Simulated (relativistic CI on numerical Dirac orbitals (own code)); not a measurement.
Line list: Electric-dipole lines, Lr LXIII

Computed by Dirac-Coulomb-Breit CI, separate exchange-only KLI orbitals for each configuration, a model potential for QED, unscaled Slater integrals (own radial code, finite nucleus).

Configurations in the expansion (outside the closed core [Ar] 3d10): 4s2.4p6.4d5, 4s2.4p6.4d4.4f, 4s2.4p5.4d6, 4s.4p6.4d5.4f, 4p6.4d7, 4p5.4d8, 4s2.4p6.4d3.5s2, 4s2.4p6.4d2.4f.5s2, 4s.4p6.4d3.4f.5s2. Double excitations out of closed p, d and f shells are left out; levels of such configurations are missing from the list, as are those of other unlisted configurations, and high levels can miss mixing partners.

```tsv
λ vac (nm)	Lower	Upper	A (s⁻¹)	log gf	S velocity/length
2.5767	4s2.4p6.4d5 2D_5/2 [1]	4s2.4p6.4d4.4f 2F°_5/2 [93]	1.03e+13	0.79	0.73
2.5817	4s2.4p6.4d5 2D_5/2 [1]	4s2.4p5.4d6 2D°_3/2 [92]	3.56e+12	0.15	0.73
2.5849	4s2.4p6.4d5 2D_5/2 [1]	4s2.4p5.4d6 2F°_5/2 [91]	1.20e+12	-0.14	0.73
2.5902	4s2.4p6.4d5 2D_5/2 [1]	4s2.4p5.4d6 2D°_3/2 [90]	6.07e+12	0.39	0.74
2.6156	4s2.4p6.4d5 2D_5/2 [1]	4s2.4p6.4d4.4f 2F°_7/2 [86]	8.19e+12	0.83	0.75
2.7957	4s2.4p6.4d5 6S_5/2 [2]	4s2.4p6.4d4.4f 4D°_7/2 [162]	1.45e+12	0.13	0.72
2.8303	4s2.4p6.4d5 2H_11/2 [4]	4s2.4p6.4d4.4f 2G°_9/2 [165]	1.19e+12	0.16	0.68
2.8436	4s2.4p6.4d5 4G_7/2 [3]	4s2.4p6.4d4.4f 4D°_7/2 [162]	6.48e+11	-0.20	0.68
2.8541	4s2.4p6.4d5 2G_9/2 [6]	4s2.4p6.4d4.4f 2G°_9/2 [165]	6.26e+11	-0.12	0.68
3.0655	4s2.4p6.4d5 2G_9/2 [6]	4s2.4p5.4d6 4F°_7/2 [128]	6.81e+11	-0.11	0.70
3.0711	4s2.4p6.4d5 2H_11/2 [4]	4s2.4p5.4d6 2G°_9/2 [124]	8.58e+11	0.08	0.69
3.1151	4s2.4p6.4d5 2H_11/2 [4]	4s2.4p5.4d6 2H°_11/2 [115]	5.20e+11	-0.04	0.72
3.1180	4s2.4p6.4d5 2G_9/2 [6]	4s2.4p5.4d6 2G°_9/2 [120]	6.57e+11	-0.02	0.70
3.1282	4s2.4p6.4d5 4G_7/2 [3]	4s2.4p5.4d6 4G°_7/2 [111]	6.73e+11	-0.10	0.71
3.1283	4s2.4p6.4d5 2D_5/2 [1]	4s2.4p5.4d6 2D°_5/2 [45]	5.75e+11	-0.30	0.72
3.1307	4s2.4p6.4d5 6S_5/2 [2]	4s2.4p5.4d6 2F°_5/2 [104]	6.83e+11	-0.22	0.72
3.1754	4s2.4p6.4d5 6S_5/2 [2]	4s2.4p5.4d6 2F°_7/2 [96]	6.98e+11	-0.07	0.72
3.2053	4s2.4p6.4d5 2H_11/2 [4]	4s2.4p5.4d6 2I°_13/2 [102]	4.35e+11	-0.03	0.73
3.2160	4s2.4p6.4d5 4G_7/2 [3]	4s2.4p5.4d6 2G°_9/2 [99]	7.33e+11	0.06	0.73
3.2178	4s2.4p6.4d5 2G_9/2 [6]	4s2.4p5.4d6 4G°_11/2 [107]	6.46e+11	0.08	0.73
```

Terms are leading LS components. Brackets give the number of a level in order of energy, since labels repeat. The list gives strong lines, with weight on those to low levels, among the lowest 200 of 1946 levels, so that lines to higher ones, which can be the strongest, are missing. Levels whose partners in the same complex of configurations lie outside the list can be far off, and so can their lines. Rates are taken at the computed energies, electric ones in the length gauge. A velocity-to-length ratio far from 1 marks an uncertain rate.

At this charge energies of transitions that change n are usually good to better than 1 %, and those within a shell (Δn = 0) to a few per cent.

LS names give the leading component of a level, which can be under half, so a name can repeat, a term be missing and a line seem to break the LS rules.

Time and hardware: the calculation behind this took 1.4 s of wall time on one thread of AMD EPYC 7R43 (Zen 3). The host was shared with other jobs.
